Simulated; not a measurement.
Neutral fermium inside a hard spherical wall (all orbitals vanish at R), configuration held at [Rn] 5f12 7s2 and not refilled when levels cross. Calculated with a radial shooting solver on a logarithmic mesh with Libxc functionals: scalar-relativistic Kohn-Sham, r2SCAN, spin-polarised, spherical densities, finite nucleus; open shells are filled with parallel spins first (spin-orbit coupling, left out, can overturn this in heavy ions); meta-GGA in the generalised Kohn-Sham scheme; Fermi nuclear charge, rms radius 5.89 fm (estimated from 0.836 A^(1/3) + 0.57 fm). Eigenvalues in eV for spin up, with the zero of energy where the potential of the charges vanishes at infinity; a dash marks a level that is unbound or too diffuse for the functional's potential to be trusted. A positive occupied level is held by the wall or, in an anion where self-interaction has pushed it up, behind a barrier. The pressure on the wall is -dE/dV.

R (bohr),E (hartree),kinetic (hartree),e(6s),e(6p),e(5f),e(7s),"e(7p, empty)","e(6d, empty)",pressure (GPa)
free,-34696.9124,42396.397,-61.861,-26.232,-5.869,-4.170,-0.579,-0.348,0
20,-34696.9124,42396.397,-61.861,-26.232,-5.869,-4.170,-0.578,-0.348,< 0.0001
15,-34696.9124,42396.397,-61.860,-26.231,-5.868,-4.169,-0.567,-0.344,< 0.0001
10,-34696.9108,42396.415,-61.750,-26.122,-5.760,-4.083,-0.275,-0.211,0.0387
8,-34696.9002,42396.498,-61.342,-25.721,-5.359,-3.722,0.621,0.242,0.443
7,-34696.8796,42396.626,-60.836,-25.228,-4.861,-3.188,1.791,0.812,1.53
6,-34696.8246,42396.915,-59.936,-24.368,-3.973,-2.016,4.168,1.883,5.66
5,-34696.6680,42397.640,-58.304,-22.852,-2.342,0.778,9.376,3.998,24.3
3,-34693.5717,42411.287,-44.554,-9.364,12.777,37.442,64.254,24.944,1470
2,-34672.7276,42491.148,1.291,47.771,61.886,191.44,253.95,107.09,32900
1.5,-34607.8326,42716.437,114.04,194.09,152.62,521.98,630.79,294.66,271000

Timing: 11 timed runs behind this took 0.35 to 0.67 s of wall time each (median 0.43 s), on one thread (processor not recorded).
